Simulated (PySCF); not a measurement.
Two species compared at the same levels of theory.

First species: C6H8NOP.
SMILES with atom numbers: `[CH3:1][O:2][c:3]1[p:4][cH:5][n:6][cH:7][c:8]1[CH3:9]` (hydrogens: H10, H11, H12 on C1; H13 on C5; H14 on C7; H15, H16, H17 on C9)

Second species: C3H9ClOSi3.
SMILES: `C=C1[SiH2]O[SiH2][Si@]1(C)Cl`

Levels: PBE0/pcSseg-1 for HOMO energy, LUMO energy and HOMO–LUMO gap. Geometries: GFN2-xTB. Each species is one conformer at its optimised geometry, gas phase, non-relativistic unless stated. Electronic properties by PySCF.

Dipoles, sizes and rotational constants follow the conformer. The torsions of the flexible species, by atom-mapped SMILES:
- `[CH3:1][O:2][c:3]1[p:4][cH:5][n:6][cH:7][c:8]1[CH3:9]`: C1–O2–C3–P4 0°

The conformers of `C=C1[SiH2]O[SiH2][Si@]1(C)Cl` aren't listed.

Values for the first species:

| Quantity | Value |
| --- | --- |
| HOMO energy | -6.96 eV |
| LUMO energy | -1.48 eV |
| HOMO–LUMO gap | 5.48 eV |

Problem. Estimate the same properties for the second species, and the change in each.

Solution. 
```tsv
property	first	second	second less first
HOMO energy	-6.96 eV	-7.59 eV	-0.63 eV
LUMO energy	-1.48 eV	-1.42 eV	+0.06 eV
HOMO–LUMO gap	5.48 eV	6.17 eV	+0.69 eV
```

Of two timed runs behind this (PBE0/pcSseg-1 NMR shielding; inputs of 17 atoms), the shorter took 52 s of wall time and the longer 58 s, on one thread of Intel Xeon (where recorded). Some hosts were shared with other jobs.
